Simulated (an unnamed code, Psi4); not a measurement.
Species: CNO, charge 0, multiplicity 2. SMILES: O=C=[N]
Coordinates optimised at B3LYP-D3(BJ)/def2-TZVP (unnamed code):
```
C
O 1 1.1754
N 1 1.2216 2 180.00
```
Charge 0, spin multiplicity 2.

B3LYP/6-31G* beside other levels, property by property. Set-up: non-relativistic; no dispersion term unless named; no spin-orbit coupling; atomisation electronic, to ground-state atoms; UHF or UKS for open shells; frozen cores in correlated levels; each state is the SCF solution reached for its charge and spin; 6-31G* and kin with 6d, 5d where marked. CBS marks a two-point X^-3 extrapolation of the correlation energy; Hartree-Fock from the larger set. [CCSD(T)-MP2]/basis is that difference in the basis named. Ab initio and DFT rows: single points at B3LYP-D3(BJ) geometries (unnamed code), with unscaled harmonic terms from B3LYP/6-31G* at its own minima, enthalpies of formation by atomisation with measured atoms. Anions need diffuse functions, which STO-3G, LANL2DZ, def2-SVP, cc-pVDZ and Pople sets without + lack.

Measured values: Active Thermochemical Tables 1.112 (ions: stationary electron), as tabulated in the package chemicals; they hold spin-orbit and core effects, anharmonicity. Coupled cluster (unnamed code) is a level with limits of its own, used here on species with T1 under 0.025 (0.045 for open shells) and stable references: (a) RI-MP2/CBS(aug-cc-pVTZ,aug-cc-pVQZ)+[CCSD(T)-MP2]/aug-cc-pVTZ; (b) CCSD(T)/CBS(cc-pVTZ,cc-pVQZ).

```json
[
 {"property": "vertical electron affinity to the singlet (eV)", "B3LYP/6-31G* (unnamed code)": "2.67", "wB97X-D/6-31G* (Psi4)": "2.78", "B3LYP/def2-TZVPD (unnamed code)": "3.37", "PBE0/def2-TZVPD (unnamed code)": "3.29", "to compare with": "3.55 coupled cluster (a)"},
 {"property": "enthalpy of formation at 298 K (kcal/mol)", "B3LYP/6-31G* (unnamed code)": "28.0", "wB97X-D/6-31G* (Psi4)": "31.0", "B3LYP/def2-TZVPD (unnamed code)": "24.7", "PBE0/def2-TZVPD (unnamed code)": "23.3", "to compare with": "30.4 measured"},
 {"property": "atomisation energy (kcal/mol)", "B3LYP/6-31G* (unnamed code)": "319.7", "wB97X-D/6-31G* (Psi4)": "316.7", "B3LYP/def2-TZVPD (unnamed code)": "323.0", "PBE0/def2-TZVPD (unnamed code)": "324.4", "to compare with": "315.0 coupled cluster (b)"}
]
```

As the rows show:
- vertical electron affinity to the singlet: B3LYP/6-31G* lies 0.88 eV below coupled cluster.
- enthalpy of formation at 298 K: B3LYP/6-31G* lies 2.4 kcal/mol below the measured value.
- atomisation energy: B3LYP/6-31G* lies 4.7 kcal/mol above coupled cluster.

The properties are those with a value to compare with, at most eight drawn at random. No case is left out for the size of its miss. Left out are saddle points of the reference geometry, anions that the best level run finds unbound, excited spin states, species near biochemistry, cases with under five habitual levels, runs that failed or whose electronic state is in doubt, and table entries that another table contradicts.
